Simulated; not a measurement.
Dispersion coefficients C6 (hartree bohr^6) between ground-configuration atoms and ions, from the Casimir-Polder integral (3/pi) of alpha_A(iw) alpha_B(iw). Method: scalar-relativistic Kohn-Sham, LDA (Slater exchange, Perdew-Wang correlation), spin-polarised, spherical densities, finite nucleus; open shells are filled with parallel spins first (spin-orbit coupling, left out, can overturn this in heavy ions); Fermi nuclear charge, rms radius of each element as measured or else 0.836 A^(1/3) + 0.57 fm; computed with a radial shooting solver on a logarithmic mesh with Libxc functionals. Response by self-consistent Sternheimer equations with the Hartree and adiabatic LDA kernel, the relativistic mass of each level held fixed and spin-orbit coupling left out. For heavy and open-shell atoms this level of theory can miss by tens of per cent.

| C6 | O | Rh | Md | Ne | Pb3+ | Sr3+ | Cu+ | Zn | N | Gd+ |
|---|---|---|---|---|---|---|---|---|---|---|
| O | 18.14 |  |  |  |  |  |  |  |  |  |
| Rh | 83.62 | 453.6 |  |  |  |  |  |  |  |  |
| Md | 137.0 | 792.4 | 1417 |  |  |  |  |  |  |  |
| Ne | 11.36 | 49.14 | 78.72 | 7.409 |  |  |  |  |  |  |
| Pb3+ | 28.67 | 126.1 | 203.7 | 18.65 | 47.09 |  |  |  |  |  |
| Sr3+ | 17.92 | 76.10 | 120.9 | 11.76 | 29.55 | 18.72 |  |  |  |  |
| Cu+ | 22.40 | 105.3 | 174.4 | 14.09 | 35.72 | 22.16 | 27.94 |  |  |  |
| Zn | 62.78 | 341.1 | 594.6 | 36.63 | 94.10 | 56.60 | 78.97 | 257.5 |  |  |
| N | 22.44 | 106.8 | 177.1 | 13.78 | 34.85 | 21.64 | 27.70 | 80.49 | 28.01 |  |
| Gd+ | 91.29 | 512.1 | 906.3 | 53.13 | 136.9 | 81.96 | 115.7 | 384.3 | 117.3 | 582.3 |

Static polarisabilities (bohr^3): O ([He] 2s2 2p4) 5.999, Rh ([Kr] 4d8 5s1) 51.34, Md ([Rn] 5f13 7s2) 105.2, Ne ([Ne]) 3.057, Pb3+ ([Xe] 4f14 5d10 6s1) 8.271, Sr3+ ([Ar] 3d10 4s2 4p5) 4.503, Cu+ ([Ar] 3d10) 8.170, Zn ([Ar] 3d10 4s2) 36.16, N ([He] 2s2 2p3) 8.191, Gd+ ([Xe] 4f7 5d1 6s1) 63.95. The combination rule 2 Ca Cb / ((alpha_b/alpha_a) Ca + (alpha_a/alpha_b) Cb) gives 13.68 for Ne-Cu+, against 14.09 from the integral.

Timing: 10 timed runs behind this took 0.21 to 2.2 s of wall time each (median 0.77 s), on one thread (processor not recorded).
